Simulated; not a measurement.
Reactions of C2H6O3 (`OCOCO`).

Computed with an electronic-structure code on PBE0-D4/def2-TZVP structures; ΔE is electronic, products minus reactants. CCSD(T)/CBS adds triple-zeta CCSD(T) − MP2 to the extrapolated MP2 energy (def2 sets, frozen cores). This one scheme is used for every species. DFT in def2-TZVPP. B3LYP here is the variant with VWN-RPA as its local correlation; programs differ in this. Each species was taken in one conformer, which may not be the lowest.

```csv
reaction,CCSD(T)/CBS(def2) (eV)
`OCOCO` + BH₃ → `BCOCO` + H₂O,-0.69
`OCOCO` + `N#CO` → `N#COCO` + `OCO`,?
`OCOCO` + `BN` → `BNCO` + `OCO`,-0.08
`OCOCO` + `NCS` → `NCSCO` + `OCO`,-0.28
`OCOCO` + `CC(O)F` → `CC(F)OCO` + `OCO`,-0.07
```

(1) Fill in the missing values. (An estimate is asked.)

Largest T1 diagnostic: 0.014, for `N#CO`.

## Answers

(1) The program gave: `OCOCO` + `N#CO` → `N#COCO` + `OCO`: 0.00 eV.

Wall times of runs on species here: PBE0-D4/def2-TZVP vibrational analysis (8 runs), 0.8 s to 3.9 min each. They ran on 2 threads of various AMD EPYC, Arm Neoverse and Intel Xeon processors (where recorded). Some shared hosts; development build.
